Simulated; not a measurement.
Ti, 22 electrons, occupied as [Ar] 3d2 4s2. Calculated with a radial shooting solver on a logarithmic mesh with Libxc functionals: non-relativistic Kohn-Sham, PBE, spin-polarised, spherical densities, point nucleus; open shells are filled with parallel spins first.

Local quantities along the radius. ELF = 1/(1 + alpha^2) is the electron localisation function; alpha = (tau - tau_W)/tau_unif compares the Pauli kinetic energy density with that of the uniform gas (summed over spins).

r (bohr),ELF,alpha
0.005913,1.000,0.01616
0.007761,1.000,0.01804
0.01019,1.000,0.02086
0.01337,0.999,0.02524
0.01755,0.999,0.03245
0.02304,0.998,0.04517
0.03024,0.995,0.06968
0.03969,0.985,0.1223
0.0521,0.942,0.2488
0.06838,0.753,0.5724
0.08975,0.391,1.247
0.1178,0.266,1.660
0.1546,0.464,1.076
0.2046,0.757,0.5666
0.2686,0.846,0.4273
0.3525,0.724,0.6168
0.4627,0.211,1.933
0.6073,0.194,2.036
0.7972,0.714,0.6328
1.046,0.828,0.4557
1.373,0.668,0.7042
1.803,0.252,1.721
2.366,0.149,2.392
3.106,0.499,1.002
4.077,0.836,0.4425
5.351,0.889,0.3539
7.024,0.819,0.4708
9.22,0.480,1.042
12.1,0.054,4.199

On this mesh the ELF has minima near r = 0.12, 0.53, 2.1 bohr, which separate the shells, and maxima near 0.27 (0.85), 1.0 (0.83), 5.4 (0.89).

Cost: the calculation behind this needed 0.18 s of wall time on one thread (processor not recorded).
